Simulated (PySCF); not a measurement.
C6H8BrF.
Geometry (GFN2-xTB, Å), atoms numbered from 1 in this order:
```xyz
16
C6H8BrF angstrom
C     -2.4492    0.3657    0.9022
C     -1.6391   -0.1577   -0.0117
Br    -2.4478   -1.2382   -1.3806
C     -0.1884    0.0079   -0.0654
C      0.3704    1.1218    0.7765
C      0.5935   -0.7981   -0.7870
C      2.0835   -0.7193   -0.8475
F      2.5827   -1.7360   -1.6191
H     -3.5108    0.1936    0.8797
H     -2.0763    0.9690    1.7107
H      0.3777    0.8340    1.8274
H     -0.2368    2.0182    0.6716
H      1.3876    1.3568    0.4795
H      0.1780   -1.5973   -1.3836
H      2.4268    0.2168   -1.3086
H      2.5405   -0.8282    0.1444
```

The closed-shell ground state was solved at several levels (PySCF, density fitting, gas phase). Relativistic effects, spin–orbit coupling among them, are left out although an element past zinc is present.

```json
{"level": "CAM-B3LYP/def2-SVPD", "basis functions": "248", "total energy (Eh)": "-2906.8321", "HOMO (eV)": "-8.24", "LUMO (eV)": "-0.26", "gap (eV)": "7.98", "dipole (D)": "3.25"}
{"level": "PBE0/pcSseg-1", "basis functions": "200", "total energy (Eh)": "-2906.4144", "HOMO (eV)": "-6.98", "LUMO (eV)": "-1.26", "gap (eV)": "5.72", "dipole (D)": "3.17"}
```

Problem. Estimate the row for PBE0/def2-SVPD, a basis of 248 functions; the other rows only guide the guess.

Solution. Total energy -2906.1951 Eh, HOMO -7.01 eV, LUMO -1.34 eV, gap 5.67 eV, dipole 3.20 D.

Problem. Over all these levels, which gives the widest orbital gap and which the narrowest?

Solution. CAM-B3LYP/def2-SVPD (range-separated hybrid) has the widest, 7.98 eV, and PBE0/def2-SVPD (global hybrid, 25 % exact exchange) the narrowest, 5.67 eV. The two share the basis. From the narrowest to the widest the HOMO moves by -1.23 eV and the LUMO by +1.08 eV.

Problem. How far do the dipole and the HOMO energy spread over the levels?

Solution. The dipole runs from 3.17 to 3.25 D (mean 3.20 D) and the HOMO from -8.24 to -6.98 eV.

One conformer stands for the species.

Wall times with 16 atoms in the input: PBE0/pcSseg-1 NMR shielding, 29 s on one thread of AMD EPYC 9R14; TDDFT PBE0/def2-SVPD, 40 s on one thread of AMD EPYC 9R14; TDDFT CAM-B3LYP/def2-SVPD, 80 s on one thread (processor not recorded). This isn't a like-for-like benchmark. Some hosts were shared with other jobs, which can slow a run.
